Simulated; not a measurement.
Values are calculated unless marked as measured or tabulated.
How relativity changes the ionisation of the mendelevium ion Md32+ ([Xe] 4f14 5d1) to Md33+ ([Xe] 4f14). Spin-unpolarised spherical Kohn-Sham, BLYP, point nucleus unless stated (finite: rms radius 5.8921 fm), a radial shooting solver on a logarithmic mesh with Libxc functionals. A level marked "c x" has the speed of light scaled by that factor and shares open shells by 2j + 1; other Dirac levels either fill j = l - 1/2 first or share by 2j + 1.

level,E(Md32+) (hartree),E(Md33+) (hartree),IE (eV),HOMO,<r> HOMO (bohr)
non-rel.,-31589.6684,-31553.5123,983.86,5d,0.6266
scalar-rel.,-35208.3053,-35172.1436,984.01,5d,0.6227
"scalar-rel., finite nucleus",-35162.6684,-35126.5039,984.09,5d,0.6227
"Dirac, 2j+1 shares",-35412.4154,-35376.2916,982.98,5d5/2,0.6294
"Dirac, low j first",-35412.9098,-35376.2916,996.43,5d3/2,0.6143
"Dirac, 2j+1 shares, finite nucleus",-35365.4760,-35329.3489,983.07,5d5/2,0.6294
"Dirac, c x 10",-31617.3831,-31581.2265,983.87,5d5/2,0.6266
"Dirac, c x 100",-31589.9449,-31553.7888,983.86,5d5/2,0.6266

NIST Atomic Spectra Database: 994 eV (theoretical). The relativistic part of the total energy of Md32+ is -3776 hartree (Dirac, 2j+1 shares, finite nucleus), 12 % of the non-relativistic value. Spin polarisation and multiplet splitting of open shells are left out at every level.

Beside tabulated values, note that relativity, absent from the non-relativistic runs, is large for the heavy elements, and spin-unpolarised runs miss the spin-polarisation part of the exchange energy of open shells, and scalar-relativistic runs lack spin-orbit coupling.

Timing: 16 timed runs behind this took 0.11 to 0.17 s of wall time each (median 0.15 s), on one thread (processor not recorded).
